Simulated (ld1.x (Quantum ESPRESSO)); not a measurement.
## Fr: RRKJ pseudisation with LDA (PZ), scalar-relativistic reference atom.

francium (Fr), norm-conserving RRKJ (Kleinman–Bylander form), made with ld1.x (Quantum ESPRESSO) 7.5 (LDA (PZ), scalar-relativistic). Core [Rn], reference 6d0.5 7s0.5 7p0. Waves: 7p (bound, empty): rc 4.20 bohr; 6d (bound): rc 4.20 bohr; 7s (bound): rc 3.65 bohr. Local part: the s channel. Core correction: a·sin(br)/r model core inside 3.45 bohr. rho0 = 0.005.

All-electron outer shells of the reference configuration (LDA (PZ), scalar-relativistic, ld1.x):

```json
{"shell": "6s", "level (eV)": "-28.97", "outermost node (bohr)": "0.88", "outermost maximum (bohr)": "1.58"}
{"shell": "6p", "level (eV)": "-12.61", "outermost node (bohr)": "1.01", "outermost maximum (bohr)": "1.93"}
{"shell": "7s", "level (eV)": "-2.50", "outermost node (bohr)": "2.11", "outermost maximum (bohr)": "4.47"}
{"shell": "7p", "level (eV)": "-0.84", "outermost node (bohr)": "2.80", "outermost maximum (bohr)": "7.00"}
{"shell": "6d", "level (eV)": "-0.51", "outermost node (bohr)": "1.29", "outermost maximum (bohr)": "4.20"}
```

Is a potential produced?

No. ld1.x (Quantum ESPRESSO) 7.5 stopped with "compute_chi: n is too large": the Bessel-function wave could not be built (negative determinant in compute_phi), and the routine for χ then failed on it.

Timing: the run behind this lasted 0.12 s of wall time on one thread (processor not recorded).
